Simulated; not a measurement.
Gas-phase electronic energies from the program, PBE0-D4/def2-TZVP geometries. CBS: MP2 limit from def2 TZ/QZ plus the TZ coupled-cluster correction, frozen cores. DFT in def2-TZVPP. B3LYP here is the variant with VWN-RPA as its local correlation; programs differ in this. For Ge outer-core shells are correlated without core-valence functions, which leaves a few kJ/mol of doubt a bond. Scalar relativity is left out up to krypton. One conformer a species, not always the lowest.

Consider the redistribution: `Cl[SiH2][S][GeH3]` + `[CH3][Zn][CH2]O` → `[CH3][Zn][SiH2]Cl` + `OC[S][GeH3]`.

| level | ΔE (kcal/mol) | difference from CCSD(T)/CBS |
| --- | --- | --- |
| r2SCAN-D4 | 9.8 | -0.8 |
| PBE0-D4 | 8.4 | -2.2 |
| ωB97X-V | 9.4 | -1.2 |
| ωB97M-V | 10.1 | -0.5 |
| B2PLYP | 10.1 | -0.5 |
| PBE | 7.8 | -2.8 |
| PBE0 | 8.1 | -2.5 |
| B3LYP | 8.5 | -2.1 |
| HF/def2-TZVPP | 7.7 | -2.9 |
| MP2/def2-TZVPP | 13.1 | 2.5 |
| SCS-MP2/def2-TZVPP | 12.0 | 1.4 |
| CCSD(T)/def2-TZVPP | 10.5 | -0.1 |
| HF/def2-QZVPP | 7.9 | -2.7 |
| SCS-MP2/def2-QZVPP | 12.1 | 1.5 |
| HF/CBS(def2) | 7.9 | -2.7 |
| MP2/CBS(def2) | 13.1 | 2.5 |
| CCSD(T)/CBS | 10.6 | 0 |

Largest T1 diagnostic among the species: 0.013.

In def2-TZVPP, CCSD(T) changes the Hartree–Fock value by +2.8 kcal/mol (the triples alone add +0.2 kcal/mol) and MP2 by +5.4 kcal/mol.

Wall times of runs on species here (9 to 10 atoms): PBE0-D4/def2-TZVPP single point (4 runs), 2.8 to 3.3 s each; CCSD(T)/def2-TZVPP single point (2 runs), 82 s to 2.7 min each. They ran on 4 threads of Arm Neoverse V1 or virtual AMD Turin (where recorded). Some hosts were shared, so the times are rough. The program was a development build.
